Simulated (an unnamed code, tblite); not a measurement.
Removing an electron: Cu(NCMe)(OMe) (C3H6CuNO). Charge 0, multiplicity 1. Geometry: r2SCAN-D4/def2-SVP. The unnamed code, gas phase; energy differences of separate SCF runs; the oxidised species was run as a doublet alone.

```xyz
12

Cu   -0.677   -0.603    0.258
N    -0.049    0.866   -0.536
C     0.379    1.824   -1.047
C     0.910    3.010   -1.683
H     0.118    3.520   -2.254
H     1.724    2.743   -2.375
H     1.304    3.708   -0.928
O    -1.385   -2.030    1.017
C    -0.726   -3.020    1.719
H     0.046   -3.565    1.125
H    -1.443   -3.796    2.068
H    -0.202   -2.657    2.636
```

The xTB rows come from tblite. Correlated methods freeze 14 core orbitals. The rows differ in basis, and correlated rows in double-zeta sets carry the largest basis error. HOMO above LUMO, or a gap near zero within one spin, warns that the state may not be the lowest or that an electron is smeared out.

| level | −HOMO (eV) | vertical IE (eV) | −LUMO (eV) | HOMO–LUMO gap (eV) | remarks |
| --- | --- | --- | --- | --- | --- |
| GFN1-xTB | 9.75 | 12.55 | 7.59 | 2.15 | – |
| GFN2-xTB | 9.01 | 12.04 | 7.08 | 1.93 | – |
| HF/def2-SVP | – | 5.64 | – | – | test for broken spin undecided (singlet) |
| LDA (SPW92)/def2-TZVP | 4.35 | 7.55 | 1.92 | 2.43 | gap within one spin near zero (+1 doublet) |
| PBE-D4/def2-TZVP | 4.16 | 7.30 | 1.69 | 2.47 | – |
| PBE0-D4/def2-TZVP | 5.34 | 7.27 | 0.81 | 4.53 | – |
| MP2/def2-SVP | – | 7.40 | – | – | test for broken spin undecided (singlet) |
| CCSD/def2-SVP | – | 6.88 | – | – | test for broken spin undecided (singlet) |
| CCSD(T)/def2-SVP | – | 6.97 | – | – | test for broken spin undecided (singlet) |

  Raw xTB energy differences between charge states are shifted by several eV; the methods need an empirical correction for them.

Cost: timed runs behind this (inputs of 12 atoms), wall time on Arm Neoverse V2. For example: PBE-D4/def2-TZVP single point in the unnamed code (2 runs), 2.9 to 5.5 s each on 4 threads; PBE0-D4/def2-TZVP single point in the unnamed code (2 runs), 4.1 to 22 s each on 4 threads. Each time covers all that its run computed. The hosts were shared with other jobs. The unnamed code was a development build.
